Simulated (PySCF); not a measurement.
Geometries of 4 isomers of C2H8O2Si, from PBE0-D3(BJ)/def2-SVP geometry optimisation, gas phase in PySCF 2.14.0. One conformer each, no zero-point energy, no frequencies.

**Question.** Which is lowest in electronic energy at this level?
A.
```xyz
13
angstrom
C     -1.659    0.169   -0.846
O     -0.670   -0.814   -0.691
C     -0.231   -0.978    0.613
O      0.535    0.095    1.065
Si     1.845    0.664    0.184
H     -1.310    1.164   -0.520
H     -1.915    0.216   -1.913
H     -2.571   -0.085   -0.272
H      0.359   -1.912    0.615
H     -1.084   -1.081    1.311
H      2.638    1.494    1.132
H      1.415    1.511   -0.968
H      2.665   -0.480   -0.318
```
B.
```xyz
13
angstrom
C      1.359   -0.972    0.337
O      0.712    0.174    0.803
Si    -0.357    1.090   -0.086
C     -2.024    0.286   -0.237
O     -0.583    2.512    0.730
H      0.664   -1.826    0.223
H      2.134   -1.269    1.061
H      1.854   -0.809   -0.639
H      0.268    1.314   -1.431
H     -1.954   -0.675   -0.770
H     -2.723    0.932   -0.791
H     -2.446    0.098    0.762
H      0.212    2.993    0.979
```
C.
```xyz
13
angstrom
C      1.612   -0.601   -0.140
C      0.737    0.619   -0.416
Si    -1.055    0.364    0.018
O     -1.276   -0.039    1.623
O     -1.571   -0.923   -0.895
H      2.663   -0.425   -0.418
H      1.255   -1.475   -0.705
H      1.588   -0.872    0.928
H      1.098    1.501    0.143
H      0.782    0.902   -1.483
H     -1.858    1.602   -0.256
H     -1.598    0.655    2.203
H     -2.399   -1.329   -0.622
```
D.
```xyz
13
angstrom
C     -1.487    0.593    0.112
Si     0.099   -0.375   -0.122
C      1.596    0.715    0.027
O      0.133   -1.626    0.989
O      0.184   -1.064   -1.635
H     -1.531    1.075    1.102
H     -2.376   -0.050    0.007
H     -1.564    1.388   -0.647
H      1.623    1.455   -0.788
H      2.514    0.112   -0.031
H      1.602    1.259    0.985
H     -0.517   -1.584    1.694
H     -0.284   -1.899   -1.730
```

**Answer.** D. That is `[Si](O)(C)(C)O`, 12.8 kcal/mol below the next.

```csv
SMILES,atoms numbered as above,E (Eh),relative (kcal/mol),relative (kJ/mol),dipole (D)
C[Si](C)(O)O,[CH3:1][Si:2]([CH3:3])([OH:4])[OH:5],-520.44451,0.0,0.0,2.16
CC[SiH](O)O,[CH3:1][CH2:2][SiH:3]([OH:4])[OH:5],-520.42412,12.8,53.5,1.73
CO[Si@@H](C)O,[CH3:1][O:2][Si@@H:3]([CH3:4])[OH:5],-520.40996,21.7,90.7,1.34
COCO[SiH3],[CH3:1][O:2][CH2:3][O:4][SiH3:5],-520.33207,70.6,295.2,0.82
```

As drawn, the lowest has an O–H bond and an Si–C bond, which the highest lacks.

Timing: 4 timed runs behind this (PBE0-D3(BJ)/def2-SVP geometry optimisation; inputs of 13 atoms) needed 43 s to 2.4 min of wall time each, on one thread of various Arm Neoverse and Intel Xeon processors. The hosts were shared with other jobs, which can slow a run.
